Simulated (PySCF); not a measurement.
H9PSi3. Atoms are numbered in the order given.

```xyz
13

Si    -1.8623     0.6379     0.2227
P      0.0000     0.0000    -0.8929
Si     1.4836     1.2938     0.2227
Si     0.3787    -1.9317     0.2227
H     -2.1911     2.0359    -0.1855
H     -1.7074     0.5898     1.7105
H     -2.9768    -0.2710    -0.1783
H      1.2537     2.7135    -0.1783
H      2.8587     0.8795    -0.1855
H      1.3645     1.1838     1.7105
H      1.7231    -2.4425    -0.1783
H     -0.6676    -2.9155    -0.1855
H      0.3429    -1.7735     1.7105
```

Geometry: r2SCAN-D4/def2-SVP.

All values below come from PySCF with PBE/def2-TZVP.

ESP charges are fitted to the potential on shells at 1.4 to 2.0 van der Waals radii. Atomic charges (e):

```
atom  meta-Löwdin  ESP fit    IAO
----  -----------  -------  -----
Si1             ?     0.13   0.37
P2              ?    -0.17  -0.30
Si3             ?     0.10   0.37
Si4             ?     0.12   0.37
H5              ?    -0.02  -0.09
H6              ?    -0.03  -0.10
H7              ?    -0.02  -0.09
H8              ?    -0.01  -0.09
H9              ?    -0.01  -0.09
H10             ?    -0.03  -0.10
H11             ?    -0.02  -0.09
H12             ?    -0.02  -0.09
H13             ?    -0.03  -0.10
```

Some entries are withheld; supply them. (An estimate is asked for; the answer gives what the named calculation found.)


- Si1, meta-Löwdin: 0.29
- P2, meta-Löwdin: -0.30
- Si3, meta-Löwdin: 0.29
- Si4, meta-Löwdin: 0.29
- H5, meta-Löwdin: -0.06
- H6, meta-Löwdin: -0.07
- H7, meta-Löwdin: -0.06
- H8, meta-Löwdin: -0.06
- H9, meta-Löwdin: -0.06
- H10, meta-Löwdin: -0.07
- H11, meta-Löwdin: -0.06
- H12, meta-Löwdin: -0.06
- H13, meta-Löwdin: -0.07

Computed Mayer and Wiberg (Löwdin basis) orders of the bonds:
```tsv
bond	Mayer	Wiberg
Si1–P2	1.02	1.28
P2–Si3	1.02	1.28
P2–Si4	1.02	1.28
Si1–H5	0.94	0.96
Si1–H6	0.92	0.96
Si1–H7	0.94	0.96
Si3–H8	0.94	0.96
Si3–H9	0.94	0.96
Si3–H10	0.92	0.96
Si4–H11	0.94	0.96
Si4–H12	0.94	0.96
Si4–H13	0.92	0.96
```
